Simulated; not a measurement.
Molecular dynamics of Th12H2N

input.yaml

```yaml
crystal:
  lattice:
    - [7.184205, 0.0, 0.0]
    - [3.592102, 6.221704, 0.0]
    - [0.0, 0.0, 18.865879]
  atoms:
    - { symbol: Th, position: [0.1666667, 0.1666667, 0.0530057] }
    - { symbol: Th, position: [0.6666667, 0.1666667, 0.0530057] }
    - { symbol: Th, position: [0.1666667, 0.6666667, 0.0530057] }
    - { symbol: Th, position: [0.6666667, 0.6666667, 0.0530057] }
    - { symbol: Th, position: [-0.1666667, 0.3333333, 0.2084684] }
    - { symbol: Th, position: [0.3333333, 0.3333333, 0.2084684] }
    - { symbol: Th, position: [-0.1666667, 0.8333333, 0.2084684] }
    - { symbol: Th, position: [0.3333333, 0.8333333, 0.2084684] }
    - { symbol: Th, position: [0.0, 0.0, 0.363931] }
    - { symbol: Th, position: [0.5, 0.0, 0.363931] }
    - { symbol: Th, position: [0.0, 0.5, 0.363931] }
    - { symbol: Th, position: [0.5, 0.5, 0.363931] }
    - { symbol: "N", position: [0.846705, 0.8275489, 0.5727224] }
    - { symbol: H, position: [0.7392875, 0.820052, 0.6045259] }
    - { symbol: H, position: [0.9541226, 0.8350458, 0.6045259] }
basis:
  ecutwfc: 420.0
kpoints:
  mp_grid: { grid: [2, 2, 1] }
hamiltonian:
  xc: pbesol
scf:
  occupations: { method: fermi_dirac, width: 0.15 }
  lower_state_search: "off"
md:
  timestep: 0.75
  n_steps: 370
  ensemble: nve
  initial_velocities: zero
  seed: 867124
  initial_site_velocities:
    - { site: 12, velocity: [0.007054, 0.0, -0.008407] }
    - { site: 13, velocity: [0.007054, 0.0, -0.008407] }
    - { site: 14, velocity: [0.007054, 0.0, -0.008407] }
  constraints: [{ sites: [0, 1, 2, 3] }]
```

Command:

```bash
$ dft run input.yaml --threads 2 --pin off --max-ram 5120MiB --backend cpu --events-out ev --progress --plain --runs-dir out
```

It starts from an unrelaxed structure (largest force component 2.21 eV/Å).

Output, in part (step lines):

```
md step     0: t =     0.00 fs  T =    70.3 K  F+E_penalty+E_count = -157073.10687705 eV  E_kin = 0.100003 eV  conserved = -157073.00687454 eV  (18 SCF iters)
md step     1: t =     0.75 fs  T =    79.2 K  F+E_penalty+E_count = -157073.12013296 eV  E_kin = 0.112670 eV  conserved = -157073.00746322 eV  (7 SCF iters)
md step     2: t =     1.50 fs  T =    94.5 K  F+E_penalty+E_count = -157073.14285904 eV  E_kin = 0.134297 eV  conserved = -157073.00856226 eV  (8 SCF iters)
md step     3: t =     2.25 fs  T =   105.1 K  F+E_penalty+E_count = -157073.15850158 eV  E_kin = 0.149426 eV  conserved = -157073.00907544 eV  (8 SCF iters)
md step     4: t =     3.00 fs  T =   105.5 K  F+E_penalty+E_count = -157073.15870523 eV  E_kin = 0.150018 eV  conserved = -157073.00868686 eV  (8 SCF iters)
md step     5: t =     3.75 fs  T =    99.0 K  F+E_penalty+E_count = -157073.14869188 eV  E_kin = 0.140825 eV  conserved = -157073.00786641 eV  (6 SCF iters)
md step     6: t =     4.50 fs  T =    93.9 K  F+E_penalty+E_count = -157073.14072582 eV  E_kin = 0.133495 eV  conserved = -157073.00723120 eV  (5 SCF iters)
md step     7: t =     5.25 fs  T =    96.7 K  F+E_penalty+E_count = -157073.14457964 eV  E_kin = 0.137428 eV  conserved = -157073.00715124 eV  (3 SCF iters)
[... lines left out ...]
md step   369: t =   276.75 fs  T =  2655.2 K  F+E_penalty+E_count = -157076.78327104 eV  E_kin = 3.775262 eV  conserved = -157073.00800863 eV  (6 SCF iters)
md step   370: t =   277.50 fs  T =  2629.2 K  F+E_penalty+E_count = -157076.74610558 eV  E_kin = 3.738323 eV  conserved = -157073.00778274 eV  (9 SCF iters)
```

The steps, from the saved trajectory:

```json
{"time (fs)": "0", "T (K)": "70", "potential energy less start (eV)": "0.000", "conserved less start (meV/atom)": "0.00"}
{"time (fs)": "9", "T (K)": "126", "potential energy less start (eV)": "-0.080", "conserved less start (meV/atom)": "-0.06"}
{"time (fs)": "18", "T (K)": "214", "potential energy less start (eV)": "-0.207", "conserved less start (meV/atom)": "-0.14"}
{"time (fs)": "27", "T (K)": "331", "potential energy less start (eV)": "-0.373", "conserved less start (meV/atom)": "-0.13"}
{"time (fs)": "36", "T (K)": "510", "potential energy less start (eV)": "-0.627", "conserved less start (meV/atom)": "-0.06"}
{"time (fs)": "45", "T (K)": "825", "potential energy less start (eV)": "-1.074", "conserved less start (meV/atom)": "-0.01"}
{"time (fs)": "54", "T (K)": "1366", "potential energy less start (eV)": "-1.842", "conserved less start (meV/atom)": "-0.01"}
{"time (fs)": "63", "T (K)": "2127", "potential energy less start (eV)": "-2.925", "conserved less start (meV/atom)": "-0.09"}
{"time (fs)": "72", "T (K)": "2511", "potential energy less start (eV)": "-3.473", "conserved less start (meV/atom)": "-0.25"}
{"time (fs)": "81", "T (K)": "1361", "potential energy less start (eV)": "-1.835", "conserved less start (meV/atom)": "0.00"}
{"time (fs)": "90", "T (K)": "1087", "potential energy less start (eV)": "-1.447", "conserved less start (meV/atom)": "-0.06"}
{"time (fs)": "99", "T (K)": "2001", "potential energy less start (eV)": "-2.755", "conserved less start (meV/atom)": "-0.70"}
{"time (fs)": "108", "T (K)": "3161", "potential energy less start (eV)": "-4.399", "conserved less start (meV/atom)": "-0.26"}
{"time (fs)": "117", "T (K)": "2339", "potential energy less start (eV)": "-3.227", "conserved less start (meV/atom)": "-0.06"}
{"time (fs)": "126", "T (K)": "2111", "potential energy less start (eV)": "-2.901", "conserved less start (meV/atom)": "0.00"}
{"time (fs)": "135", "T (K)": "1181", "potential energy less start (eV)": "-1.568", "conserved less start (meV/atom)": "0.82"}
{"time (fs)": "144", "T (K)": "1960", "potential energy less start (eV)": "-2.688", "conserved less start (meV/atom)": "-0.06"}
{"time (fs)": "153", "T (K)": "1504", "potential energy less start (eV)": "-2.039", "conserved less start (meV/atom)": "-0.04"}
{"time (fs)": "162", "T (K)": "1045", "potential energy less start (eV)": "-1.391", "conserved less start (meV/atom)": "-0.31"}
{"time (fs)": "171", "T (K)": "1550", "potential energy less start (eV)": "-2.106", "conserved less start (meV/atom)": "-0.11"}
{"time (fs)": "180", "T (K)": "1439", "potential energy less start (eV)": "-1.947", "conserved less start (meV/atom)": "-0.09"}
{"time (fs)": "189", "T (K)": "1762", "potential energy less start (eV)": "-2.408", "conserved less start (meV/atom)": "-0.15"}
{"time (fs)": "198", "T (K)": "1026", "potential energy less start (eV)": "-1.356", "conserved less start (meV/atom)": "0.15"}
{"time (fs)": "207", "T (K)": "1001", "potential energy less start (eV)": "-1.325", "conserved less start (meV/atom)": "-0.06"}
{"time (fs)": "216", "T (K)": "1269", "potential energy less start (eV)": "-1.705", "conserved less start (meV/atom)": "-0.03"}
{"time (fs)": "225", "T (K)": "1461", "potential energy less start (eV)": "-1.983", "conserved less start (meV/atom)": "-0.39"}
{"time (fs)": "234", "T (K)": "1667", "potential energy less start (eV)": "-2.268", "conserved less start (meV/atom)": "0.13"}
{"time (fs)": "243", "T (K)": "1853", "potential energy less start (eV)": "-2.542", "conserved less start (meV/atom)": "-0.44"}
{"time (fs)": "252", "T (K)": "2225", "potential energy less start (eV)": "-3.065", "conserved less start (meV/atom)": "-0.08"}
{"time (fs)": "261", "T (K)": "2388", "potential energy less start (eV)": "-3.303", "conserved less start (meV/atom)": "-0.46"}
{"time (fs)": "270", "T (K)": "2569", "potential energy less start (eV)": "-3.556", "conserved less start (meV/atom)": "-0.29"}
```

All steps were run. The conserved energy stayed within 1.1 meV per atom of its start (net change -0.061 meV per atom), so the integration is sound. A run of 0.28 ps of so small a system gives no equilibrium averages. Limits of this set-up: coarse k mesh, slab without dipole correction, odd electron count without spin.

Mean squared displacements from the first frame to the last: Th 0.13 Å², N 9.49 Å², H 19.54 Å².

Last frame:

```xyz
15
Lattice="7.1842 0.0000 0.0000 3.5921 6.2217 0.0000 0.0000 0.0000 18.8659" Properties=species:S:1:pos:R:3
Th 1.796 1.037 1.000
Th 5.388 1.037 1.000
Th 3.592 4.148 1.000
Th 7.184 4.148 1.000
Th 0.036 2.085 3.496
Th 3.559 2.027 3.569
Th 1.846 5.128 3.784
Th 5.417 5.249 3.560
Th -0.050 0.062 6.390
Th 3.659 0.010 6.838
Th 1.762 2.983 6.625
Th 5.492 3.210 6.017
N 8.744 4.742 7.768
H 9.530 4.644 8.461
H 6.116 3.995 7.775
```

Run time: 45 min on 2 threads of Intel(R) Xeon(R) Platinum 8488C (Sapphire Rapids) (shared host), peak memory 1.8 GiB.
